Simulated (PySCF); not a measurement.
Screening by computed properties: pick the candidate that meets the target.

Species are written as SMILES; each is one conformer at its optimised geometry, gas phase, non-relativistic unless stated. Electronic properties by PySCF.

Dipoles, sizes and rotational constants follow the conformer. The torsions of the flexible species, by atom-mapped SMILES:
- `[CH2:1]=[CH:2][C@@:3]1([CH2:4][CH3:5])[CH2:6][C@H:7]1[C:8](=[O:9])[Cl:10]`: C1–C2–C3–C4 16°, C2–C3–C4–C5 70°, C6–C7–C8–O9 21°
- `[CH2:1]=[CH:2][C:3](=[CH2:4])[c:5]1[cH:6][cH:7][n:8][cH:9][cH:10]1`: C1–C2–C3–C4 180°, C2–C3–C5–C6 -90°
- `[CH3:1][O:2][C@H:3]1[CH:4]=[C:5]([F:6])[O:7][C:8]1=[O:9]`: C1–O2–C3–C4 173°
- `[NH2:1][CH2:2][C:3]#[C:4][c:5]1[cH:6][cH:7][cH:8][cH:9][cH:10]1`: H–N1–C2–C3 59°, H–N1–C2–C3 -60°
- `[CH3:1][Si@H:2]([SiH2:3][O:4][SiH3:5])[S:6][SiH2:7][SiH3:8]`: C1–Si2–Si3–O4 62°, Si2–Si3–O4–Si5 178°, C1–Si2–S6–Si7 -50°, Si2–S6–Si7–Si8 -163°
- `[CH3:1][C:2]#[C:3][c:4]1[cH:5][cH:6][cH:7][cH:8][c:9]1[NH2:10]`: H–N10–C9–C8 -23°, H–N10–C9–C8 -164°

Task: Wanted: HOMO–LUMO gap between 5.5 eV and 6.04 eV (PBE0/pcSseg-1) and dipole moment below 1.8 D (PBE0/pcSseg-1), at GFN2-xTB geometries. Which candidate meets both?
A. `NCC#Cc1ccccc1`
B. `C=CC(=C)c1ccncc1`
C. `CO[C@H]1C=C(F)OC1=O`
D. `C[Si@H]([SiH2]O[SiH3])S[SiH2][SiH3]`
E. `C#Cc1cocc(F)c1=O`
F. `C(c1ccccc1N)#CC`
G. `C=C[C@@]1(CC)C[C@H]1C(=O)Cl`

Result: A. Computed values:
```csv
species,HOMO–LUMO gap,dipole moment
C(c1ccccc1N)#CC,5.24 eV,2.01 D
C#Cc1cocc(F)c1=O,5.67 eV,4.45 D
NCC#Cc1ccccc1,5.79 eV,1.16 D
C=CC(=C)c1ccncc1,5.98 eV,2.37 D
C[Si@H]([SiH2]O[SiH3])S[SiH2][SiH3],6.11 eV,1.58 D
C=C[C@@]1(CC)C[C@H]1C(=O)Cl,6.33 eV,3.74 D
CO[C@H]1C=C(F)OC1=O,6.43 eV,2.67 D
```

Timing: 7 timed runs behind this (PBE0/pcSseg-1 NMR shielding; inputs of 13 to 22 atoms) took 24 to 52 s of wall time each (median 46 s), on one thread of Arm Neoverse V1 or Arm Neoverse V2 (where recorded). Some hosts were shared with other jobs.
